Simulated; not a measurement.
Gas-phase electronic energies from the program, PBE0-D4/def2-TZVP geometries. CCSD(T)/CBS adds triple-zeta CCSD(T) − MP2 to the extrapolated MP2 energy (def2 sets, frozen cores). This one scheme is used for every species. DFT in def2-TZVPP. B3LYP here is the variant with VWN-RPA as its local correlation; programs differ in this. One conformer a species, not always the lowest.

`NCSCF` + `OBF` → `FBOCF` + `NCS`  (substitution at a C–S bond)

```tsv
level	ΔE (kJ/mol)	difference from CCSD(T)/CBS
PBE	27.4	1.5
r2SCAN	24.8	-1.1
PBE0	23.8	-2.1
B3LYP	20.4	-5.5
HF/def2-TZVPP	5.9	-20.0
CCSD/def2-TZVPP	17.9	-8.0
HF/def2-QZVPP	5.5	-20.4
MP2/def2-QZVPP	29.7	3.8
SCS-MP2/def2-QZVPP	24.8	-1.1
HF/CBS(def2)	5.4	-20.5
CCSD(T)/CBS	25.9	0
```

Largest T1 diagnostic among the species: 0.013.

The D4 term adds +3.1 kJ/mol with B3LYP and +1.7 kJ/mol with PBE0; it sums over pairs of atoms, weighted by their polarisabilities, and B3LYP, whose exchange is more repulsive, gets the larger term. From PBE to PBE0 (25 % exact exchange), in def2-TZVPP and without D4, ΔE moves by −3.5 kJ/mol.

CCSD(T)/CBS has its own doubt, a few kJ/mol and more with outer-core shells, so smaller differences from it don't rank the levels.

Wall times of runs on species here (5 to 11 atoms): PBE0-D4/def2-TZVPP single point (4 runs), 1.6 to 4.8 s each on 2 to 4 threads; CCSD(T)/def2-QZVPP single point, 80 s on 2 threads. They ran on Arm Neoverse N1 or Arm Neoverse V2 (where recorded). Some hosts were shared, so the times are rough. The program was a development build.
